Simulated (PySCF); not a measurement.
Can point charges reproduce the dipole moment of `[GeH3][SiH2][SiH2]C1CCC1`?

Coordinates (PBE0-D3(BJ)/def2-SVP, Å) and charges (e) from the PBE0/pcSseg-1 density (PySCF):

| atom | x | y | z | Mulliken | IAO | Hirshfeld | ESP-fitted |
| --- | --- | --- | --- | --- | --- | --- | --- |
| Ge1 | 3.532 | 1.334 | 0.866 | -0.2091 | +0.1796 | +0.1967 | +0.0605 |
| Si2 | 2.924 | -0.876 | 0.207 | +0.1971 | +0.1463 | +0.1396 | +0.1041 |
| Si3 | 0.748 | -0.938 | -0.668 | +0.3461 | +0.4565 | +0.2375 | +0.1437 |
| C4 | -0.468 | -0.138 | 0.536 | -0.5465 | -0.3745 | -0.1109 | +0.0800 |
| C5 | -0.412 | 1.414 | 0.550 | -0.2031 | -0.2495 | -0.0683 | -0.1862 |
| C6 | -1.672 | 1.440 | -0.336 | -0.2242 | -0.2565 | -0.0692 | +0.0118 |
| C7 | -1.926 | -0.038 | 0.015 | -0.1744 | -0.2512 | -0.0671 | -0.2715 |
| H8 | 3.328 | 2.324 | -0.298 | +0.0094 | -0.0701 | -0.0693 | -0.0345 |
| H9 | 5.009 | 1.401 | 1.302 | +0.0208 | -0.0631 | -0.0678 | -0.0257 |
| H10 | 2.660 | 1.802 | 2.047 | +0.0106 | -0.0693 | -0.0679 | -0.0451 |
| H11 | 3.006 | -1.759 | 1.416 | -0.0362 | -0.0839 | -0.0755 | -0.0568 |
| H12 | 3.922 | -1.371 | -0.794 | -0.0335 | -0.0797 | -0.0730 | -0.0490 |
| H13 | 0.732 | -0.189 | -1.967 | -0.0494 | -0.1079 | -0.0781 | -0.0512 |
| H14 | 0.358 | -2.357 | -0.949 | -0.0472 | -0.1011 | -0.0782 | -0.0755 |
| H15 | -0.351 | -0.624 | 1.519 | +0.1529 | +0.1371 | +0.0348 | +0.0244 |
| H16 | -0.597 | 1.819 | 1.557 | +0.1246 | +0.1365 | +0.0390 | +0.0820 |
| H17 | 0.490 | 1.907 | 0.151 | +0.1551 | +0.1209 | +0.0290 | +0.0484 |
| H18 | -1.422 | 1.574 | -1.399 | +0.1270 | +0.1358 | +0.0376 | +0.0334 |
| H19 | -2.458 | 2.164 | -0.075 | +0.1274 | +0.1327 | +0.0377 | +0.0295 |
| H20 | -2.231 | -0.709 | -0.805 | +0.1299 | +0.1259 | +0.0353 | +0.0847 |
| H21 | -2.655 | -0.153 | 0.832 | +0.1228 | +0.1354 | +0.0394 | +0.0933 |

Question: What dipole does each set of charges give (1 e·Å = 4.803 D), and what does the density give?

Answer: The full density gives (-1.03, 0.17, 0.32) D, 1.09 D in size; dipole vectors point from the negative to the positive end.

```csv
scheme,μx,μy,μz,size (D),share of the full size (%),angle to the full dipole (°)
Mulliken,-0.69,-1.02,-1.34,1.82,167,87
IAO,-0.24,-0.26,-0.36,0.50,46,81
Hirshfeld,-0.45,0.03,0.02,0.46,42,15
ESP-fitted,-1.02,0.16,0.28,1.07,99,2
```

Question: Which set comes closest?

Answer: Length of the difference vector: ESP-fitted 0.05 D, Hirshfeld 0.66 D, IAO 1.13 D, Mulliken 2.08 D. Closest: ESP-fitted. The schemes that divide the density aren't constrained to reproduce the dipole.

Question: What is left for the Hirshfeld atoms' own dipoles?

Answer: The shares of the density sum to the whole, so what Σ q r misses lies in dipoles about the nuclei. The atomic dipoles sum to (-1.03, 0.17, 0.32) − (-0.45, 0.03, 0.02) = (-0.58, 0.14, 0.30) D, 0.66 D in size.

Question: With the origin at the mean of the coordinates, (0.596, 0.382, 0.177) Å, which are the largest single terms, by size, of the Mulliken dipole along the direction of the full one?

Answer: C4 -2.69, Ge1 +2.42, C6 -2.32, Si2 -2.26, C7 -1.89 D; all 21 atoms together +0.09 D. The single terms depend on the origin, their sum doesn't.

Question: Give the size of the full dipole in other units.

Answer: 1.09 D = 0.429 au = 0.227 e·Å = 3.63 × 10⁻³⁰ C·m.

Geometry: PBE0-D3(BJ)/def2-SVP, one conformer, isolated molecule. The calculation is non-relativistic, for germanium too.

Conformer computed: `[GeH3:1][SiH2:2][SiH2:3][CH:4]1[CH2:5][CH2:6][CH2:7]1`: Ge1–Si2–Si3–C4 -53°, Si2–Si3–C4–C5 76°.

Cost: the PBE0/pcSseg-1 NMR shielding run behind this (21 atoms in its input) needed 89 s on one thread of Arm Neoverse N1, with a peak memory of 1.1 GiB. The host was shared with other jobs, which can slow a run.
